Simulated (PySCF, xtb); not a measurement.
B(H)3(HOMe) (CH7BO), SMILES B.OC (of its parts, which are bonded in the computed structure), neutral, multiplicity 1.

GFN2-xTB run with xtb at its own geometry gives an orbital gap of 8.98 eV and a dipole moment of 5.18 D.

Geometry: PBE-D3(BJ)/def2-TZVP.

Q: What does r2SCAN/def2-TZVPD (PySCF) give? (An estimate is asked for; the answer gives what the named calculation found.)

A: gap 6.30 eV (levels -6.89 and -0.59 eV), dipole 4.67 D.
